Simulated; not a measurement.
Stepwise reaction of `[CH3][Hf]([CH3])([F])[F]` with hydrogen fluoride, as a gas-phase model of exchange steps in deposition or etching. ΔE in kJ/mol; ΔG adds harmonic PBE0-D4 terms to CCSD(T)/CBS, at 1 bar.

Program: an electronic-structure code. Geometries: PBE0-D4/def2-TZVP. ΔE: electronic, gas phase. CCSD(T)/CBS is the MP2 limit (def2-TZVPP, def2-QZVPP) plus CCSD(T) − MP2 in def2-TZVPP, frozen cores. This one scheme is used for every species. Functionals use def2-TZVPP. B3LYP here is the variant with VWN-RPA as its local correlation; programs differ in this. Elements past krypton have def2 core potentials. For Hf outer-core shells are correlated without core-valence functions, which leaves a few kJ/mol of doubt a bond.

```tsv
step	reaction	PBE-D4	B3LYP-D4	ωB97M-V	CCSD(T)/CBS	ΔG(500 K)
1	`[CH3][Hf]([CH3])([F])[F]` + H–F → `[CH3][Hf]([F])([F])[F]` + CH₄	-232.1	-239.2	-235.2	-226.3	-202.5
2	`[CH3][Hf]([F])([F])[F]` + H–F → `[F][Hf]([F])([F])[F]` + CH₄	-217.5	-225.1	-220.9	-212.0	-192.8
```

Problem. By hand: ΔE of the 2 steps together at CCSD(T)/CBS.

Solution. (-226.3) + (-212.0) = -438.3 kJ/mol, or -219.2 kJ/mol a step.

In ΔE each step is higher than the one before. All are downhill at CCSD(T)/CBS. ΔG lies between -202.5 and -192.8 kJ/mol a step. PBE-D4 differs from CCSD(T)/CBS by -5.8 to -5.5 kJ/mol a step. Isolated molecules leave out the surface, adducts and barriers. Largest T1 diagnostic: 0.016.

Wall times of runs on species here (2 to 11 atoms): PBE-D4/def2-TZVPP single point (5 runs), 0.2 to 2.4 s each; CCSD(T)/def2-TZVPP single point (5 runs), 0.25 s to 4.7 min each. They ran on 2 to 4 threads of Arm Neoverse V2 (where recorded). Some hosts were shared, so the times are rough. The program was a development build.
